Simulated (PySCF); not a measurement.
Predicted microwave data (PBE0/pcSseg-1 in PySCF (dipole) on a GFN2-xTB geometry, gas phase) for one isomer of C10H8:

```
Rotational constants : A = 1665, B = 1478, C = 784.7 MHz
Dipole components    : |μa| = 0.48 D, |μb| = 0.30 D, |μc| = 0.01 D
Inertial defect      : -1.39 u·Å²
κ                    : 0.57
```

Question: Which structure is it? (One computed conformer of each.)
A. `C#CC1=C(C)C2=C(C=C1)C2`
B. `[CH:1]#[C:2][c:3]1[cH:4][cH:5][cH:6][cH:7][c:8]1[CH:9]=[CH2:10]` with C7–C8–C9–C10 15°
C. `[CH:1]#[C:2][c:3]1[cH:4][cH:5][cH:6][c:7]([CH:8]=[CH2:9])[cH:10]1` with C6–C7–C8–C9 -169°

Answer: B. It is C#Cc1ccccc1C=C, an asymmetric top, point group C1. The candidates at the same level (rigid rotor, commonest isotopes):

```csv
SMILES,A (MHz),B (MHz),C (MHz),μa (D),μb (D),μc (D),Δ (u·Å²),point group,rotor
C#Cc1ccccc1C=C,1665,1478,784.7,0.48,0.30,0.01,-1.39,C1,asymmetric top
C#Cc1cccc(C=C)c1,2283,1001,696.5,0.54,0.34,0.02,-0.75,–,asymmetric top
C#Cc1ccc2c(c1C)C2,2644,1156,812.9,0.49,0.46,0.00,-6.44,Cs,asymmetric top
```

`C#Cc1ccc2c(c1C)C2` has A 59 % too high; `C#Cc1cccc(C=C)c1` has A 37 % too high. No structure here is proved a minimum.

Time and hardware: 3 timed runs behind this (PBE0/pcSseg-1 NMR shielding; inputs of 18 atoms) took 34 s to 2.1 min of wall time each, on one thread of Arm Neoverse N1 or Intel Xeon at 2.5 GHz (where recorded). Some hosts were shared, so the times are rough.
